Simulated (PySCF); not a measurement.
Here is a job for PySCF.
```python
from pyscf import gto, scf, dft

mol = gto.M(
    atom='''
Sb   -0.00424655   -0.01061037    0.90041461
Br    0.54273096   -2.14698769   -0.46015488
Br    1.59562012    1.54932591   -0.41163234
Br   -2.13216325    0.61312260   -0.44024549
''',
    basis='sto-3g',
    charge=1,
    spin=1,
    verbose=4,
)

mf = dft.UKS(mol)
mf.xc = 'pbe0'
mf.grids.atom_grid = (99, 590)
mf.grids.prune = None
mf.kernel()
```

Problem. What does this run give for the total energy, Mulliken (on the basis functions themselves) charges in atom order?

Solution. 
```json
{
  "total_energy": "-13890.3763 Eh",
  "Mulliken (on the basis functions themselves) charges in atom order": "Sb1 0.68, Br2 0.11, Br3 0.11, Br4 0.11"
}
```

These values belong to the state on which the SCF converged, which isn't shown to be the lowest.

Problem. Roughly what does it cost on one core?

Solution. around 18 core-seconds (rough).
